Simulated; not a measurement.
Spin states of [BH2]+, started from a rough xTB geometry. Each multiplicity (1, 3) was relaxed separately, from its own frozen-core CCSD(T)/cc-pVTZ geometry; that of the singlet:

```xyz
3

B      0.0000     0.0001    -0.0001
H     -1.1734    -0.0118     0.0346
H      1.1734     0.0116    -0.0345
```

Charge 1. Energies are electronic, without zero-point terms. Only these multiplicities were tried. The multiplicity alone is fixed; the spatial state is the one that the search reached.

Question: Give the order of the spin states from frozen-core full CI/cc-pVTZ (restricted for the singlet, unrestricted otherwise).

Answer: Singlet < triplet. The singlet lies lowest; the triplet follows 96.4 kcal/mol above it.

```tsv
state	ΔE (kcal/mol)	<S²> of the reference	point group	bonding	Hessian
singlet	0.0	0.00	D∞h	same bonds, linear	minimum
triplet	96.4	2.01	C2v	same bonds, bent, 68°, with the ligands H···H only 1.44 Å apart	minimum
```

- singlet: distances B1–H2 1.174 Å, B1–H3 1.174 Å; angles at B1 180°.
- triplet: distances B1–H2 1.291 Å, B1–H3 1.291 Å; angles at B1 68°.

Full CI is exact only within this basis and frozen core, and gives the lowest state of the symmetry of its starting determinant.
